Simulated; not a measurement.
A nudged elastic band was laid between two geometries of C2H10AlN (14 atoms, charge 0, multiplicity 1).

These are results of RKS PBE0-D4/def2-mTZVP, not measurements.

| Quantity | Value |
| --- | --- |
| movable images | 5 |
| climbing image | yes |
| spring | 5.0 eV/Å² |
| optimiser | quadratic models (default) |
| start path | through a guess of the saddle point |
| force threshold | 0.03 eV/Å |
| iteration limit | 60 |
| end points | relaxed |

Image 0:

```xyz
14
Properties=species:S:1:pos:R:3
Al -0.464 -1.732 0.299
H -1.674 -1.672 1.358
H -0.791 -2.342 -1.153
H 1.021 -1.956 0.877
H -1.232 0.513 -0.556
N -0.323 0.254 -0.178
C -0.073 1.071 1.018
C 0.690 0.484 -1.218
H 0.879 0.768 1.455
H -0.033 2.137 0.777
H -0.859 0.889 1.750
H 0.441 -0.103 -2.101
H 1.657 0.146 -0.843
H 0.760 1.543 -1.485
```

Image 6:

```xyz
14
Properties=species:S:1:pos:R:3
Al 0.254 -1.881 0.240
H -2.982 0.339 -0.202
H 0.247 -2.765 -1.077
H 0.119 -2.428 1.723
H -2.271 0.122 -0.138
N 0.431 -0.123 0.037
C 0.451 0.817 1.135
C 0.567 0.534 -1.243
H 1.389 1.390 1.158
H -0.371 1.543 1.060
H 0.352 0.301 2.092
H 0.554 -0.193 -2.058
H 1.509 1.096 -1.309
H -0.250 1.248 -1.419
```

Which bonds break or form, and what moves?

Bonds broken: Al1–H2, H5–N6. Bonds formed: H2–H5. C2H10AlN becomes C2H8AlN + H2.

Give the energies along the band, and the barrier.

The forces met the threshold. The highest image is number 4 of 0 to 6, 149.7 kJ/mol above the first end and 78.2 kJ/mol above the last; the last end lies 71.5 kJ/mol above the first. Neighbouring images differ by up to 1.4 eV, so the band resolves the path poorly. A vibrational analysis at the climbing image gives one clearly imaginary mode, 1181i cm⁻¹: a first-order saddle point. The orbitals stay closed-shell, which can raise the energy where a bond breaks towards radicals; this wasn't checked here.

| image | path coordinate (Å) | energy (kJ/mol) | Al1–H2 (Å) | H5–N6 (Å) | H2–H5 (Å) |
| --- | --- | --- | --- | --- | --- |
| 0 | 0.00 | 0.0 | 1.61 | 1.02 | 2.94 |
| 1 | 0.97 | 2.1 | 1.61 | 1.02 | 2.72 |
| 2 | 1.94 | 5.6 | 1.61 | 1.02 | 2.56 |
| 3 | 2.91 | 19.3 | 1.62 | 1.02 | 2.06 |
| 4 | 3.89 | 149.7 | 1.85 | 1.48 | 0.97 |
| 5 | 5.53 | 74.0 | 3.01 | 2.77 | 0.75 |
| 6 | 7.18 | 71.5 | 3.95 | 2.72 | 0.75 |

What is the geometry of the highest image?


```xyz
14
Properties=species:S:1:pos:R:3
Al -0.333 -1.708 0.222
H -2.032 -1.005 -0.017
H -0.064 -2.611 -1.055
H -0.291 -2.203 1.730
H -1.395 -0.279 -0.068
N 0.018 0.142 -0.017
C 0.341 0.993 1.108
C 0.518 0.646 -1.278
H 1.423 1.035 1.296
H -0.006 2.020 0.942
H -0.137 0.620 2.017
H 0.167 0.024 -2.105
H 1.617 0.654 -1.314
H 0.175 1.672 -1.461
```

The run took 3.6 min on 2 threads of Intel(R) Xeon(R) Platinum 8488C (Sapphire Rapids), on a shared host, peak memory 0.25 GiB.
